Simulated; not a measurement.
Geometry (Å), basis def2-TZVPD:
```xyz
2

Ge     0.00000     0.00000    -0.04826
H      0.00000     0.00000     1.54434
```

Output of a run of the program:

```
WARN dft: RAYON_NUM_THREADS=1 ignored (pool sized by the plan → 1); use --threads N
Functional definition: wB97X-V
integrals: 0.02 GiB planned
465 factors; their error is unknown
integrals: 0.05 GiB planned
111 factors; integrals over basis functions are off by at most 1.1e-4 eV
mean field: 0.19 GiB planned
mean field evaluation 1: about -56518.8250 eV, gradient 9.9e0 eV
mean field evaluation 2: about -56519.2103 eV, gradient 2.7e0 eV
mean field evaluation 4: about -56519.2282 eV, gradient 3.7e-1 eV
mean field evaluation 8: about -56519.3833 eV, gradient 1.5e-3 eV
mean field -56519.38328568 eV, -2077.0490255349 hartree, gradient 2.2e-5 eV, S^2 0.000000; 0 other end points of the search recorded, 0 dependent functions left out
the calculation of the forces begins
reference -56519.38328450 eV, -2077.0490254914 hartree; 16, 16 occupied and 47, 47 virtual orbitals, 465 factors
Total energy: -56519.38328450 eV, -2077.0490254914 hartree
Atom 0 at    -0.000000    -0.000000    -0.048261 Å, force    -0.000000    -0.000000     0.213870 eV/Å
Atom 1 at     0.000000     0.000000     1.544343 Å, force     0.000000     0.000000    -0.213870 eV/Å
Dipole moment:    -0.000000     0.000000     0.072906 e Å
```

Problem. Write an input that produces this run.

Solution. This is not unique; one that fits is 
Input:
```yaml
crystal:
  periodic: [false, false, false]
  atoms:
    - {symbol: Ge, position_ang: [-0.00000000, -0.00000000, -0.04826073]}
    - {symbol: H, position_ang: [0.00000000, 0.00000000, 1.54434333]}
basis:
  gaussian:
    orbitals: def2-TZVPD
hamiltonian:
  xc: {name: wB97X-V}
total_charge: 1
output: {forces: true}
```
